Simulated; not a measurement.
# Nudged elastic band run: Cl4HZr

input.yaml

```yaml
crystal:
  periodic: [false, false, false]
  atoms:
    - { symbol: Zr, position_ang: [0.034874, 0.0, -0.20692] }
    - { symbol: Cl, position_ang: [0.143249, 0.0, 2.11424] }
    - { symbol: Cl, position_ang: [2.186685, 0.0, -1.084153] }
    - { symbol: Cl, position_ang: [-1.095378, 1.897183, -0.930132] }
    - { symbol: Cl, position_ang: [-1.095378, -1.897183, -0.930132] }
    - { symbol: H, position_ang: [-0.17145, 0.0, 5.729497] }
magnetization:
  spin_polarized: true
  initial_magnetization: 1
basis:
  gaussian: { orbitals: def2-SVP }
hamiltonian:
  xc: pbe0
neb:
  order_check: false
  images: 7
  f_tol: 0.05
  max_iterations: 60
  final_atoms:
    - { symbol: Zr, position_ang: [-0.22631548, -0.15885277, 0.02392867] }
    - { symbol: Cl, position_ang: [-0.42345591, 0.47244286, 2.83838511] }
    - { symbol: Cl, position_ang: [2.00139836, -0.52679514, 0.83304998] }
    - { symbol: Cl, position_ang: [-1.40564085, 1.84038171, -0.31776385] }
    - { symbol: Cl, position_ang: [-0.77867526, -1.77206841, -1.56670526] }
    - { symbol: H, position_ang: [0.83529114, 0.14489175, 2.88150535] }
  initial_path:
    images:
      - { positions_ang: [[0.034874, 0.0, -0.20692], [0.143249, 0.0, 2.11424], [2.186685, 0.0, -1.084153], [-1.095378, 1.897183, -0.930132], [-1.095378, -1.897183, -0.930132], [-0.17145, 0.0, 5.729497]] }
      - { positions_ang: [[0.02611735, 0.0, -0.15518998], [0.10753402, 0.0, 2.27818001], [2.23403456, 0.0, -1.0230309], [-1.11833767, 1.93696225, -0.90734094], [-1.11833767, -1.93696225, -0.90734094], [-0.12840858, 0.0, 5.40712275]] }
      - { positions_ang: [[0.0173607, 0.0, -0.10345995], [0.07181905, 0.0, 2.44212002], [2.28138412, 0.0, -0.96190881], [-1.14129735, 1.9767415, -0.88454989], [-1.14129735, -1.9767415, -0.88454989], [-0.08536716, 0.0, 5.08474851]] }
      - { positions_ang: [[0.00860404, 0.0, -0.05172993], [0.03610407, 0.0, 2.60606004], [2.32873367, 0.0, -0.90078671], [-1.16425702, 2.01652075, -0.86175883], [-1.16425702, -2.01652075, -0.86175883], [-0.04232574, 0.0, 4.76237426]] }
      - { positions_ang: [[-0.00015261, 0.0, 1.0e-07], [0.00038909, 0.0, 2.77000005], [2.37608323, 0.0, -0.83966461], [-1.1872167, 2.0563, -0.83896777], [-1.1872167, -2.0563, -0.83896777], [0.00071568, 0.0, 4.44000001]] }
      - { positions_ang: [[-0.05669333, -0.03971319, 0.00598224], [-0.10557216, 0.11811071, 2.78709631], [2.28241202, -0.13169878, -0.42148597], [-1.24182274, 2.00232043, -0.70866679], [-1.08508134, -1.9852421, -1.02090215], [0.20935954, 0.03622294, 4.05037635]] }
      - { positions_ang: [[-0.11323404, -0.07942639, 0.01196438], [-0.21153341, 0.23622143, 2.80419258], [2.1887408, -0.26339757, -0.00330732], [-1.29642877, 1.94834085, -0.57836581], [-0.98294598, -1.9141842, -1.20283652], [0.41800341, 0.07244588, 3.66075268]] }
      - { positions_ang: [[-0.16977476, -0.11913958, 0.01794653], [-0.31749466, 0.35433214, 2.82128885], [2.09506958, -0.39509635, 0.41487133], [-1.35103481, 1.89436128, -0.44806483], [-0.88081062, -1.84312631, -1.38477089], [0.62664727, 0.10866881, 3.27112902]] }
      - { positions_ang: [[-0.22631548, -0.15885277, 0.02392867], [-0.42345591, 0.47244286, 2.83838511], [2.00139836, -0.52679514, 0.83304998], [-1.40564085, 1.84038171, -0.31776385], [-0.77867526, -1.77206841, -1.56670526], [0.83529114, 0.14489175, 2.88150535]] }
```

Launched with:

```bash
$ dft run input.yaml --threads 4 --pin off --max-ram 5120MiB --backend cpu --events-out ev --progress --plain --runs-dir out
```

Output, in part (warnings, iteration lines):

```
NEB end point (image 0): max|allowed force component| = 1.239e-2 eV/Å (the criterion of neb.relax_end_points is 1.000e-2)
NEB end point (image 8): max|allowed force component| = 2.777e-2 eV/Å (the criterion of neb.relax_end_points is 1.000e-2)
NEB iter   1: max|band force component| = 1.121e1 eV/Å  barrier→ = 1.8235 eV  barrier← = 1.6531 eV  Δτ_max = 0.2000 Å  (471 SCF iters)
NEB iter   2: max|band force component| = 3.680e0 eV/Å  barrier→ = 0.9136 eV  barrier← = 0.7432 eV  Δτ_max = 0.2000 Å  (278 SCF iters)
NEB iter   3: max|band force component| = 1.203e0 eV/Å  barrier→ = 0.8327 eV  barrier← = 0.6624 eV  Δτ_max = 0.2000 Å  (277 SCF iters)
NEB iter   4: max|band force component| = 8.297e-1 eV/Å  barrier→ = 0.7031 eV  barrier← = 0.5328 eV  Δτ_max = 0.2000 Å  (268 SCF iters)
NEB iter   5: max|band force component| = 6.825e0 eV/Å  barrier→ = 1.2556 eV  barrier← = 1.0852 eV  Δτ_max = 0.1014 Å  (266 SCF iters)
NEB iter   6: max|band force component| = 3.174e0 eV/Å  barrier→ = 0.7718 eV  barrier← = 0.6014 eV  Δτ_max = 0.1926 Å  (249 SCF iters)
NEB iter   7: max|band force component| = 7.834e-1 eV/Å  barrier→ = 0.5147 eV  barrier← = 0.3443 eV  Δτ_max = 0.2000 Å  (258 SCF iters)
NEB iter   8: max|band force component| = 2.562e-1 eV/Å  barrier→ = 0.4110 eV  barrier← = 0.2407 eV  CI = image 4  Δτ_max = 0.1994 Å  (262 SCF iters)
NEB iter   9: max|band force component| = 2.044e-1 eV/Å  barrier→ = 0.3844 eV  barrier← = 0.2140 eV  CI = image 4  Δτ_max = 0.1020 Å  (249 SCF iters)
NEB iter  10: max|band force component| = 2.342e-1 eV/Å  barrier→ = 0.3795 eV  barrier← = 0.2091 eV  CI = image 4  Δτ_max = 0.0509 Å  (251 SCF iters)
NEB iter  11: max|band force component| = 1.783e-1 eV/Å  barrier→ = 0.3761 eV  barrier← = 0.2058 eV  CI = image 4  Δτ_max = 0.0502 Å  (254 SCF iters)
NEB iter  12: max|band force component| = 1.745e-1 eV/Å  barrier→ = 0.3725 eV  barrier← = 0.2021 eV  CI = image 4  Δτ_max = 0.1008 Å  (248 SCF iters)
NEB iter  13: max|band force component| = 2.934e-1 eV/Å  barrier→ = 0.3620 eV  barrier← = 0.1916 eV  CI = image 4  Δτ_max = 0.1004 Å  (253 SCF iters)
NEB iter  14: max|band force component| = 1.869e-1 eV/Å  barrier→ = 0.3474 eV  barrier← = 0.1771 eV  CI = image 4  Δτ_max = 0.1005 Å  (254 SCF iters)
NEB iter  15: max|band force component| = 1.249e-1 eV/Å  barrier→ = 0.3377 eV  barrier← = 0.1674 eV  CI = image 4  Δτ_max = 0.1987 Å  (257 SCF iters)
NEB iter  16: max|band force component| = 2.075e-1 eV/Å  barrier→ = 0.3099 eV  barrier← = 0.1396 eV  CI = image 4  Δτ_max = 0.1008 Å  (256 SCF iters)
NEB iter  17: max|band force component| = 1.914e-1 eV/Å  barrier→ = 0.2934 eV  barrier← = 0.1231 eV  CI = image 4  Δτ_max = 0.0504 Å  (257 SCF iters)
NEB iter  18: max|band force component| = 1.889e-1 eV/Å  barrier→ = 0.2834 eV  barrier← = 0.1131 eV  CI = image 4  Δτ_max = 0.0501 Å  (251 SCF iters)
NEB iter  19: max|band force component| = 1.569e-1 eV/Å  barrier→ = 0.2730 eV  barrier← = 0.1026 eV  CI = image 4  Δτ_max = 0.0505 Å  (248 SCF iters)
NEB iter  20: max|band force component| = 1.303e-1 eV/Å  barrier→ = 0.2627 eV  barrier← = 0.0923 eV  CI = image 4  Δτ_max = 0.1005 Å  (248 SCF iters)
NEB iter  21: max|band force component| = 1.525e-1 eV/Å  barrier→ = 0.2423 eV  barrier← = 0.0719 eV  CI = image 4  Δτ_max = 0.1004 Å  (249 SCF iters)
NEB iter  22: max|band force component| = 1.952e0 eV/Å  barrier→ = 0.2303 eV  barrier← = 0.0600 eV  CI = image 6  Δτ_max = 0.1966 Å  (254 SCF iters)
NEB iter  23: max|band force component| = 1.176e0 eV/Å  barrier→ = 0.3004 eV  barrier← = 0.1301 eV  CI = image 4  Δτ_max = 0.2000 Å  (257 SCF iters)
NEB iter  24: max|band force component| = 7.591e-1 eV/Å  barrier→ = 0.2873 eV  barrier← = 0.1169 eV  CI = image 4  Δτ_max = 0.2000 Å  (254 SCF iters)
NEB iter  25: max|band force component| = 5.056e-1 eV/Å  barrier→ = 0.2777 eV  barrier← = 0.1073 eV  CI = image 4  Δτ_max = 0.2000 Å  (260 SCF iters)
NEB iter  26: max|band force component| = 1.413e0 eV/Å  barrier→ = 0.2275 eV  barrier← = 0.0571 eV  CI = image 6  Δτ_max = 0.2000 Å  (254 SCF iters)
NEB iter  27: max|band force component| = 7.445e-1 eV/Å  barrier→ = 0.3048 eV  barrier← = 0.1344 eV  CI = image 4  Δτ_max = 0.2000 Å  (252 SCF iters)
NEB iter  28: max|band force component| = 4.217e-1 eV/Å  barrier→ = 0.2297 eV  barrier← = 0.0594 eV  CI = image 4  Δτ_max = 0.2000 Å  (257 SCF iters)
NEB iter  29: max|band force component| = 1.394e0 eV/Å  barrier→ = 0.2270 eV  barrier← = 0.0567 eV  CI = image 7  Δτ_max = 0.2000 Å  (252 SCF iters)
NEB iter  30: max|band force component| = 9.845e-1 eV/Å  barrier→ = 0.2806 eV  barrier← = 0.1103 eV  CI = image 4  Δτ_max = 0.2000 Å  (257 SCF iters)
NEB iter  31: max|band force component| = 1.497e0 eV/Å  barrier→ = 0.2244 eV  barrier← = 0.0540 eV  CI = image 7  Δτ_max = 0.2000 Å  (254 SCF iters)
NEB iter  32: max|band force component| = 1.246e0 eV/Å  barrier→ = 0.4403 eV  barrier← = 0.2700 eV  CI = image 4  Δτ_max = 0.2000 Å  (237 SCF iters)
NEB iter  33: max|band force component| = 1.364e0 eV/Å  barrier→ = 0.5642 eV  barrier← = 0.3938 eV  CI = image 4  Δτ_max = 0.2000 Å  (256 SCF iters)
NEB iter  34: max|band force component| = 2.555e0 eV/Å  barrier→ = 0.6359 eV  barrier← = 0.4655 eV  CI = image 4  Δτ_max = 0.0997 Å  (255 SCF iters)
NEB iter  35: max|band force component| = 1.687e0 eV/Å  barrier→ = 0.4351 eV  barrier← = 0.2647 eV  CI = image 4  Δτ_max = 0.1974 Å  (243 SCF iters)
NEB iter  36: max|band force component| = 1.697e0 eV/Å  barrier→ = 0.4541 eV  barrier← = 0.2838 eV  CI = image 4  Δτ_max = 0.2000 Å  (245 SCF iters)
NEB iter  37: max|band force component| = 1.631e0 eV/Å  barrier→ = 0.4802 eV  barrier← = 0.3098 eV  CI = image 4  Δτ_max = 0.1997 Å  (237 SCF iters)
NEB iter  38: max|band force component| = 1.652e0 eV/Å  barrier→ = 0.5306 eV  barrier← = 0.3603 eV  CI = image 4  Δτ_max = 0.2000 Å  (252 SCF iters)
NEB iter  39: max|band force component| = 1.583e0 eV/Å  barrier→ = 0.5711 eV  barrier← = 0.4007 eV  CI = image 4  Δτ_max = 0.1976 Å  (257 SCF iters)
NEB iter  40: max|band force component| = 1.372e0 eV/Å  barrier→ = 0.5510 eV  barrier← = 0.3806 eV  CI = image 4  Δτ_max = 0.1969 Å  (265 SCF iters)
NEB iter  41: max|band force component| = 1.042e0 eV/Å  barrier→ = 0.5749 eV  barrier← = 0.4046 eV  CI = image 4  Δτ_max = 0.1989 Å  (264 SCF iters)
NEB iter  42: max|band force component| = 2.726e0 eV/Å  barrier→ = 0.6169 eV  barrier← = 0.4466 eV  CI = image 4  Δτ_max = 0.0998 Å  (263 SCF iters)
NEB iter  43: max|band force component| = 2.318e-1 eV/Å  barrier→ = 0.5975 eV  barrier← = 0.4271 eV  CI = image 4  Δτ_max = 0.1916 Å  (253 SCF iters)
NEB iter  44: max|band force component| = 3.297e-1 eV/Å  barrier→ = 0.5920 eV  barrier← = 0.4217 eV  CI = image 4  Δτ_max = 0.1031 Å  (250 SCF iters)
NEB iter  45: max|band force component| = 1.227e-1 eV/Å  barrier→ = 0.5912 eV  barrier← = 0.4209 eV  CI = image 4  Δτ_max = 0.0724 Å  (231 SCF iters)
NEB iter  46: max|band force component| = 7.087e-2 eV/Å  barrier→ = 0.5909 eV  barrier← = 0.4205 eV  CI = image 4  Δτ_max = 0.1959 Å  (225 SCF iters)
NEB iter  47: max|band force component| = 8.317e-1 eV/Å  barrier→ = 0.5904 eV  barrier← = 0.4201 eV  CI = image 4  Δτ_max = 0.1007 Å  (246 SCF iters)
NEB iter  48: max|band force component| = 4.246e-1 eV/Å  barrier→ = 0.5897 eV  barrier← = 0.4193 eV  CI = image 4  Δτ_max = 0.1188 Å  (237 SCF iters)
NEB iter  49: max|band force component| = 3.681e-1 eV/Å  barrier→ = 0.5882 eV  barrier← = 0.4179 eV  CI = image 4  Δτ_max = 0.1059 Å  (242 SCF iters)
NEB iter  50: max|band force component| = 2.559e-1 eV/Å  barrier→ = 0.5838 eV  barrier← = 0.4135 eV  CI = image 4  Δτ_max = 0.1964 Å  (245 SCF iters)
NEB iter  51: max|band force component| = 1.586e0 eV/Å  barrier→ = 0.5749 eV  barrier← = 0.4045 eV  CI = image 4  Δτ_max = 0.1004 Å  (233 SCF iters)
NEB iter  52: max|band force component| = 2.224e-1 eV/Å  barrier→ = 0.5694 eV  barrier← = 0.3990 eV  CI = image 4  Δτ_max = 0.2000 Å  (229 SCF iters)
NEB iter  53: max|band force component| = 7.589e-1 eV/Å  barrier→ = 0.5630 eV  barrier← = 0.3926 eV  CI = image 4  Δτ_max = 0.1012 Å  (243 SCF iters)
NEB iter  54: max|band force component| = 2.095e-1 eV/Å  barrier→ = 0.5583 eV  barrier← = 0.3880 eV  CI = image 4  Δτ_max = 0.1414 Å  (232 SCF iters)
NEB iter  55: max|band force component| = 4.993e-1 eV/Å  barrier→ = 0.5581 eV  barrier← = 0.3877 eV  CI = image 4  Δτ_max = 0.0756 Å  (220 SCF iters)
NEB iter  56: max|band force component| = 2.378e-1 eV/Å  barrier→ = 0.5580 eV  barrier← = 0.3876 eV  CI = image 4  Δτ_max = 0.1497 Å  (216 SCF iters)
NEB iter  57: max|band force component| = 4.826e-1 eV/Å  barrier→ = 0.5579 eV  barrier← = 0.3876 eV  CI = image 4  Δτ_max = 0.0746 Å  (212 SCF iters)
NEB iter  58: max|band force component| = 1.836e-1 eV/Å  barrier→ = 0.5579 eV  barrier← = 0.3875 eV  CI = image 4  Δτ_max = 0.1476 Å  (211 SCF iters)
NEB iter  59: max|band force component| = 8.368e-1 eV/Å  barrier→ = 0.5579 eV  barrier← = 0.3875 eV  CI = image 4  Δτ_max = 0.0740 Å  (219 SCF iters)
NEB iter  60: max|band force component| = 1.482e-1 eV/Å  barrier→ = 0.5579 eV  barrier← = 0.3875 eV  CI = image 4  Δτ_max = 0.0532 Å  (211 SCF iters)
Error: NEB band did not converge after 60 iterations: max|band force component| = 1.48e-1 eV/Å (threshold 5.0e-2); raise `neb.max_iterations` in a new run, which can start from the last band evaluated (`neb.initial_path`, with `crystal.atoms` and `neb.final_atoms` set to its first and last images), …
```

The run ended unconverged. The band didn't meet its force threshold, so its energies are provisional: the largest band force was still 0.15 eV/Å, and over the last iterations the top stayed at 0.56 eV. Neighbouring images lie up to 2.0 Å apart, so the band is torn or far too coarse. Inner images lie below an end point, which means an intermediate or an end that isn't the lowest structure nearby.

Final band (atoms are numbered from 1 in the order of the input):

| image | path coordinate (Å) | energy (kJ/mol) | Cl2–H6 (Å) |
| --- | --- | --- | --- |
| 0 | 0.00 | 0.0 | 3.63 |
| 1 | 1.99 | -0.1 | 3.66 |
| 2 | 3.98 | -0.2 | 4.06 |
| 3 | 5.97 | -0.1 | 3.90 |
| 4 | 7.95 | 53.8 | 1.61 |
| 5 | 9.53 | 16.4 | 1.30 |
| 6 | 11.10 | 15.3 | 1.37 |
| 7 | 12.67 | 21.8 | 1.30 |
| 8 | 14.25 | 16.4 | 1.30 |

Time of the run: 21 min on 4 threads of Arm Neoverse V2, on a shared host, peak memory 0.48 GiB.
